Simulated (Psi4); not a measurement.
The Psi4 input:
```
memory 2 GB

molecule {
0 1
  C    -1.43514805   -0.10531200   -1.23870727
  C    -0.01085145   -0.53681733   -1.19108333
  C     0.82938153   -0.34896751   -0.18808779
  Cl    0.40441537    0.45174229    1.28001392
  H    -1.72270725    0.39114933   -0.31663186
  H    -2.08063123   -0.96896010   -1.39473541
  H    -1.58907687    0.57755541   -2.07350670
  H     0.36209203   -1.05154601   -2.06622427
  H     1.85496996   -0.68123636   -0.20186811
}

set basis cc-pvdz
set freeze_core true

energy('mp2')
print_variables()
```

Task: Predict the nuclear repulsion energy from MP2/cc-pVDZ run with Psi4 1.11.

Result: 147.1851 Eh

Task: Give the total energy at the level MP2/cc-pVDZ.

Result: -576.5506 Eh

Task: What is the computed number of basis functions (MP2/cc-pVDZ)?

Result: 85
